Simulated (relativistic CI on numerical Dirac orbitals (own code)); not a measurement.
Inner-shell lines of Lv CII

These numbers are calculated, not measured: Dirac-Coulomb-Breit CI, KLI orbitals optimised for each configuration, QED by a radiative potential, valence Slater integrals scaled by 0.9 (own radial code, finite nucleus).

Configuration list (outside the closed core 1s2 2s2): 2p6.3s2.3p3, 2p5.3s2.3p3.3d, 2p5.3s2.3p3.4s, 2p5.3s2.3p3.4d, 2p6.3s.3p4, 2p5.3s.3p4.4s. Levels of other configurations are missing.

The table holds the strongest lines. The upper levels have an inner-shell vacancy. Auger decay, open to those above the ionisation limit, is not computed, and radiative decays to configurations outside the model are missing too. Absolute energies can be off by a few tenths of a per cent, and at this charge the scaling can make term splittings too narrow, so close lines can change order. LS names give the leading component, which can be well under half, for lower levels too. Brackets number the levels in order of energy.

| λ (Å) | Upper | Lower | A (s⁻¹) | gA (s⁻¹) |
| --- | --- | --- | --- | --- |
| 0.518537 | 2p5.3s2.3p3.3d 2D_5/2 [35] | 2p6.3s2.3p3 2P°_3/2 [1] | 6.30e+15 | 3.78e+16 |
| 0.518313 | 2p5.3s2.3p3.3d 2F_7/2 [92] | 2p6.3s2.3p3 2D°_5/2 [3] | 4.30e+15 | 3.44e+16 |
| 0.518176 | 2p5.3s2.3p3.3d 4P_5/2 [90] | 2p6.3s2.3p3 4S°_3/2 [2] | 8.15e+15 | 4.89e+16 |
| 0.517897 | 2p5.3s2.3p3.3d 2D_5/2 [37] | 2p6.3s2.3p3 2P°_3/2 [1] | 8.67e+15 | 5.20e+16 |
| 0.517793 | 2p5.3s2.3p3.3d 2P_3/2 [38] | 2p6.3s2.3p3 2P°_3/2 [1] | 1.59e+16 | 6.34e+16 |
| 0.517697 | 2p5.3s2.3p3.3d 2P_1/2 [39] | 2p6.3s2.3p3 2P°_3/2 [1] | 1.52e+16 | 3.04e+16 |
| 0.517578 | 2p5.3s2.3p3.3d 2F_7/2 [103] | 2p6.3s2.3p3 2D°_5/2 [3] | 5.08e+15 | 4.06e+16 |
| 0.517539 | 2p5.3s2.3p3.3d 2P_1/2 [111] | 2p6.3s2.3p3 2P°_1/2 [4] | 1.61e+16 | 3.22e+16 |
| 0.517434 | 2p5.3s2.3p3.3d 2D_5/2 [172] | 2p6.3s2.3p3 2P°_3/2 [8] | 1.04e+16 | 6.23e+16 |
| 0.517346 | 2p5.3s2.3p3.3d 2D_3/2 [113] | 2p6.3s2.3p3 2P°_1/2 [4] | 1.49e+16 | 5.96e+16 |
| 0.517269 | 2p5.3s2.3p3.3d 2D_5/2 [107] | 2p6.3s2.3p3 2D°_5/2 [3] | 1.27e+16 | 7.65e+16 |
| 0.517206 | 2p5.3s2.3p3.3d 4P_3/2 [104] | 2p6.3s2.3p3 4S°_3/2 [2] | 1.26e+16 | 5.04e+16 |
| 0.51719 | 2p5.3s2.3p3.3d 2P_3/2 [108] | 2p6.3s2.3p3 2D°_5/2 [3] | 1.28e+16 | 5.12e+16 |
| 0.517069 | 2p5.3s2.3p3.3d 4P_1/2 [106] | 2p6.3s2.3p3 4S°_3/2 [2] | 1.52e+16 | 3.04e+16 |
| 0.516873 | 2p5.3s2.3p3.3d 2P_3/2 [174] | 2p6.3s2.3p3 2P°_3/2 [8] | 1.46e+16 | 5.86e+16 |
| 0.516498 | 2p5.3s2.3p3.3d 2P_1/2 [175] | 2p6.3s2.3p3 2P°_3/2 [8] | 1.32e+16 | 2.63e+16 |
| 0.516338 | 2p5.3s2.3p3.3d 2F_7/2 [115] | 2p6.3s2.3p3 2D°_5/2 [3] | 4.59e+15 | 3.67e+16 |
| 0.516143 | 2p5.3s2.3p3.3d 2D_5/2 [178] | 2p6.3s2.3p3 2P°_3/2 [8] | 4.84e+15 | 2.90e+16 |
| 0.397386 | 2p5.3s2.3p3.4d 2F_7/2 [275] | 2p6.3s2.3p3 2D°_5/2 [3] | 3.15e+15 | 2.52e+16 |
| 0.397307 | 2p5.3s2.3p3.4d 2D_5/2 [276] | 2p6.3s2.3p3 2D°_5/2 [3] | 4.32e+15 | 2.59e+16 |
| 0.397271 | 2p5.3s2.3p3.4d 2P_3/2 [277] | 2p6.3s2.3p3 2D°_5/2 [3] | 5.29e+15 | 2.12e+16 |
| 0.338491 | 2p5.3s2.3p3.3d 2D_3/2 [304] | 2p6.3s2.3p3 2P°_3/2 [1] | 1.05e+16 | 4.18e+16 |
| 0.338416 | 2p5.3s2.3p3.3d 2D_5/2 [305] | 2p6.3s2.3p3 2P°_3/2 [1] | 1.17e+16 | 7.03e+16 |
| 0.338403 | 2p5.3s2.3p3.3d 4P_1/2 [306] | 2p6.3s2.3p3 2P°_3/2 [1] | 1.22e+16 | 2.44e+16 |
| 0.338382 | 2p5.3s2.3p3.3d 2F_7/2 [378] | 2p6.3s2.3p3 2D°_5/2 [3] | 9.27e+15 | 7.41e+16 |
| 0.338319 | 2p5.3s2.3p3.3d 4P_3/2 [376] | 2p6.3s2.3p3 4S°_3/2 [2] | 9.06e+15 | 3.63e+16 |
| 0.338279 | 2p5.3s2.3p3.3d 2F_5/2 [377] | 2p6.3s2.3p3 4S°_3/2 [2] | 5.14e+15 | 3.08e+16 |
| 0.33809 | 2p5.3s2.3p3.3d 2D_5/2 [380] | 2p6.3s2.3p3 2D°_5/2 [3] | 6.52e+15 | 3.91e+16 |
| 0.338019 | 2p5.3s2.3p3.3d 2P_1/2 [382] | 2p6.3s2.3p3 2P°_1/2 [4] | 1.20e+16 | 2.40e+16 |
| 0.338014 | 2p5.3s2.3p3.3d 2D_3/2 [381] | 2p6.3s2.3p3 2D°_5/2 [3] | 5.87e+15 | 2.35e+16 |
| 0.337954 | 2p5.3s2.3p3.3d 2D_5/2 [380] | 2p6.3s2.3p3 4S°_3/2 [2] | 5.50e+15 | 3.30e+16 |
| 0.337767 | 2p5.3s2.3p3.3d 2D_5/2 [424] | 2p6.3s2.3p3 2P°_3/2 [8] | 1.22e+16 | 7.33e+16 |
| 0.337715 | 2p5.3s2.3p3.3d 2D_3/2 [425] | 2p6.3s2.3p3 2P°_3/2 [8] | 1.17e+16 | 4.66e+16 |
| 0.337354 | 2p5.3s2.3p3.3d 2F_7/2 [384] | 2p6.3s2.3p3 2D°_5/2 [3] | 2.94e+15 | 2.36e+16 |
| 0.279855 | 2p5.3s2.3p3.4d 2D_5/2 [431] | 2p6.3s2.3p3 2P°_3/2 [1] | 4.59e+15 | 2.75e+16 |

Cost: the calculation behind this took 1.9 s on one thread (processor not recorded).
